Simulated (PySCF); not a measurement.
Cu(NCMe)(SH), C2H4CuNS (singlet state).
Geometry (PBE0-D3(BJ)/def2-SVP, Å), atoms numbered from 1 in this order:
```
atom  x, y, z in Å
Cu1    0.143    0.034   -2.165
N2     0.135    0.030   -0.303
C3     0.136    0.041    0.853
C4     0.138    0.057    2.300
H5     1.045    0.558    2.667
H6     0.115   -0.972    2.688
H7    -0.745    0.598    2.671
S8     0.196    0.073   -4.307
H9    -1.030   -0.487   -4.427
```

The closed-shell ground state was solved at several levels (PySCF, density fitting, gas phase, non-relativistic).

```tsv
level	basis functions	HOMO (eV)	LUMO (eV)	gap (eV)	dipole (D)
PBE/pcSseg-1 (pcSseg-2 on Cu)	168	-4.28	-1.73	2.55	9.64
PBE0/pcSseg-1 (pcSseg-2 on Cu)	168	-5.30	-0.81	4.49	10.79
B3LYP/pcSseg-1 (pcSseg-2 on Cu)	168	-5.06	-1.04	4.02	10.51
```

Q: Estimate the row for B3LYP/def2-SVPD, a basis of 153 functions; the other rows only guide the guess.

A: HOMO -5.25 eV, LUMO -1.23 eV, gap 4.02 eV, dipole 10.70 D.

Q: Over all these levels, which gives the widest orbital gap and which the narrowest?

A: PBE0/pcSseg-1 (pcSseg-2 on Cu) (global hybrid, 25 % exact exchange) has the widest, 4.49 eV, and PBE/pcSseg-1 (pcSseg-2 on Cu) (GGA) the narrowest, 2.55 eV. The two share the basis. From the narrowest to the widest the HOMO moves by -1.02 eV and the LUMO by +0.92 eV.

Q: In the pcSseg-1 (pcSseg-2 on Cu) basis, how does the gap go with the fixed share of exact exchange?

A: PBE (0 %) 2.55 eV; B3LYP (20 %) 4.02 eV; PBE0 (25 %) 4.49 eV. Each rise in the share widens the gap here.

Q: How far do the dipole and the HOMO energy spread over the levels?

A: The dipole runs from 9.64 to 10.79 D (mean 10.41 D) and the HOMO from -5.30 to -4.28 eV.

Wall-clock times with 9 atoms in the input: B3LYP/pcSseg-1 Cu:pcSseg-2 NMR shielding, 16 s; PBE0/pcSseg-1 Cu:pcSseg-2 NMR shielding, 26 s; TDDFT B3LYP/def2-SVPD, 26 s; PBE/pcSseg-1 Cu:pcSseg-2 NMR shielding, 28 s. They ran on one thread of Arm Neoverse V1. The times give a sense of scale, and aren't a controlled comparison. The hosts were shared with other jobs.
